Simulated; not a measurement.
The structure below was handed to an optimiser as a first guess. Li3O, start arrangement: rhombus, atoms in the order Li-O-Li-Li.

```xyz
4

Li     0.0000     1.1409     0.0000
O      1.9852     0.0000     0.0000
Li     0.0000    -1.1409     0.0000
Li    -1.9852     0.0000     0.0000
```
Charge 0, spin multiplicity 2.

Q: Does this structure survive relaxation with r2SCAN0/def2-TZVP, unrestricted, and what comes out?

A: After 16 energy evaluations the energy has fallen by 107.2 kcal/mol and the atoms rearrange to a network that is planar, 6 bonds (3 Li with 3 neighbours, 1 O with 3 neighbours). Against the start: Newly counted as bonds: O2–Li4 (3.97 → 1.67 Å). The end point (D3h, with O at the centre of a Li triangle): minimum.

Final geometry:
```xyz
4

Li     0.8322     1.4483     0.0000
O      0.0026     0.0000     0.0000
Li     0.8320    -1.4483     0.0000
Li    -1.6669     0.0000     0.0000
```

At the end point <S²> = 0.75. The multiplicity was held at 2; other spin states were not compared, and one may lie lower. Bonds are judged by distance (1.2 times the sum of covalent radii, 1.32 for bridging hydrogen, 1.5 where pieces are held stiffly; atoms across a flat four-ring of two O, N, S or halogen bridges, and doubly bridged s-block atoms, are not joined).
